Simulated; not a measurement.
Reaction 2 R1 → P1, each structure at its B3LYP-D3(BJ)/def2-SVP stationary point, reached from a drawn start (curvature not checked).
R1, Cl3In (SMILES [Cl][In]([Cl])[Cl]) (charge 0, multiplicity 1, Z-matrix in Å and degrees):
```
In
Cl 1 2.3368
Cl 1 2.3368 2 120.00
Cl 1 2.3368 2 120.00 3 180.00
```
P1, Cl6In2 (SMILES [Cl][In-]1([Cl])[Cl+][In-]([Cl])([Cl])[Cl+]1) (charge 0, multiplicity 1):
```tsv
atom	x (Å)	y (Å)	z (Å)
In	0.0000	0.0000	1.8363
In	0.0000	0.0000	-1.8363
Cl	1.7710	0.0000	0.0000
Cl	-1.7710	0.0000	0.0000
Cl	0.0000	2.0829	2.8894
Cl	0.0000	-2.0829	2.8894
Cl	0.0000	2.0829	-2.8894
Cl	0.0000	-2.0829	-2.8894
```

P less R. No zero-point or thermal terms; no spin–orbit coupling.

Cores are frozen in the correlated methods. In cc and def2 sets filled d and f shells under p-block atoms count as core.

Run with an electronic-structure code (Gaussian basis) for Hartree–Fock, density functionals and correlated methods. All values are computed, each at the level named. Elements past Kr take the def2 small-core potentials, without spin–orbit coupling.

Total energies in hartree:

```
structure  PBE/def2-TZVPP  r2SCAN/def2-TZVPP  CCSD(T)/def2-SVP
---------  --------------  -----------------  ----------------
R1           -1570.369878       -1570.914177      -1567.926690
P1           -3140.777951       -3141.875353      -3135.909086
```

Task: Work out the reaction energy at each level in eV (1 hartree = 27.21139 eV), and say how far PBE/def2-TZVPP lies from CCSD(T)/def2-SVP.

Result: 
- PBE/def2-TZVPP: (-3140.777951) − 2 × (-1570.369878) = -0.038195 hartree = -1.039 eV
- r2SCAN/def2-TZVPP: (-3141.875353) − 2 × (-1570.914177) = -0.046999 hartree = -1.279 eV
- CCSD(T)/def2-SVP: (-3135.909086) − 2 × (-1567.926690) = -0.055706 hartree = -1.516 eV
PBE/def2-TZVPP less CCSD(T)/def2-SVP: 0.477 eV. CCSD(T)/def2-SVP is only the level counted from, and no exact or measured value. The gap mixes method and basis: def2-SVP is small, and without a counterpoise correction basis-set superposition makes the dimer look too strongly bound, so the gap isn't PBE's own miss.

The program is a quantum-chemistry and plane-wave code.
